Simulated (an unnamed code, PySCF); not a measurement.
Energy difference 2 R1 → P1, each structure at its B3LYP-D3(BJ)/def2-SVP stationary point, reached from a drawn start (curvature not checked).
R1: AlCl3 (SMILES [Cl][Al]([Cl])[Cl]), charge 0, multiplicity 1.
P1: Al2Cl6 (SMILES [Cl][Al-]1([Cl])[Cl+][Al-]([Cl])([Cl])[Cl+]1), charge 0, multiplicity 1.

P less R. No zero-point or thermal terms.

Frozen-core correlation throughout.

Programs: unnamed code (Gaussian orbitals); PySCF for the D3/D4 terms. All values are computed, each at the level named.

One of these levels gives -32.04 kcal/mol for the reaction energy. Name it.
A) SCS-MP2/cc-pV(D+d)Z
B) HF/cc-pV(T+d)Z
C) PBE-D4/def2-TZVPP

C, PBE-D4/def2-TZVPP. The others give -19.81 (HF/cc-pV(T+d)Z), -26.92 (SCS-MP2/cc-pV(D+d)Z)

The unnamed code is a program for electronic structure.
